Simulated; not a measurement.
input.yaml

```yaml
crystal:
  periodic: [false, false, false]
  atoms:
    - { symbol: Ge, position_ang: [0.300634, -0.52134, -0.36981] }
    - { symbol: H, position_ang: [-0.14946, -0.251551, 2.336477] }
    - { symbol: F, position_ang: [1.373213, 0.25955, -1.507091] }
    - { symbol: F, position_ang: [-0.450843, 0.822988, 0.494403] }
    - { symbol: O, position_ang: [-0.941981, -1.243614, -1.426539] }
    - { symbol: H, position_ang: [-1.632016, -1.680482, -0.893926] }
    - { symbol: Si, position_ang: [1.526785, -1.973395, 0.983095] }
    - { symbol: H, position_ang: [0.59897, -2.877878, 1.742547] }
    - { symbol: H, position_ang: [2.338245, -2.79636, 0.019612] }
    - { symbol: H, position_ang: [2.433105, -1.200386, 1.897884] }
    - { symbol: H, position_ang: [0.019649, -0.764233, 2.819648] }
basis:
  gaussian: { orbitals: def2-SVP }
hamiltonian:
  xc: pbe
  dispersion: d4
relax:
  f_tol: 0.03
  max_steps: 50
```

Launched with:

```bash
$ dft run input.yaml --threads 4 --pin off --max-ram 5120MiB --backend cpu --events-out ev --progress --plain --runs-dir out
```

Hardware: 4 threads of Intel(R) Xeon(R) Platinum 8488C (Sapphire Rapids), with other jobs on the host.

Task: Roughly how long does this run take, and how much memory?

Result: 21 s, with a peak of 0.2 GiB, for 20 ionic steps.
